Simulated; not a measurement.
Consider the substitution at a C–C bond: `BCC(C)O` + `[OH][AlH2]` → `CC(O)[O][AlH2]` + `BC`.

Computed with an electronic-structure code on PBE0-D4/def2-TZVP structures; ΔE is electronic, products minus reactants. CCSD(T)/CBS adds triple-zeta CCSD(T) − MP2 to the extrapolated MP2 energy (def2 sets, frozen cores). This one scheme is used for every species. Each species was taken in one conformer, which may not be the lowest.

```tsv
level	ΔE (eV)
HF/def2-TZVPP	-0.02
SCS-MP2/def2-TZVPP	0.11
CCSD(T)/def2-TZVPP	0.09
HF/def2-QZVPP	-0.02
MP2/def2-QZVPP	0.16
HF/CBS(def2)	-0.02
MP2/CBS(def2)	0.18
CCSD/CBS(def2)	0.13
```

What does CCSD(T)/CBS give? (Estimate.)

Computed: +0.12 eV. The listed levels differ from it by -0.14, -0.01, -0.03, -0.14, 0.04, -0.14, 0.06, 0.01 eV.

Largest T1 diagnostic among the species: 0.012.

In def2-TZVPP, CCSD(T) changes the Hartree–Fock value by +0.11 eV (the triples alone add −0.00 eV) and MP2 changes it by +0.16 eV.

CCSD(T)/CBS has its own doubt, a few kJ/mol and more with outer-core shells, so smaller differences from it don't rank the levels.

Wall times of runs on species here (5 to 14 atoms): PBE0-D4/def2-TZVPP single point (4 runs), 0.7 to 3.9 s each; CCSD(T)/def2-TZVPP single point (4 runs), 2.9 s to 2.8 min each. They ran on 2 to 4 threads of AMD EPYC 7B13 or virtual AMD Turin (where recorded). Some hosts were shared, and the program was a development build.
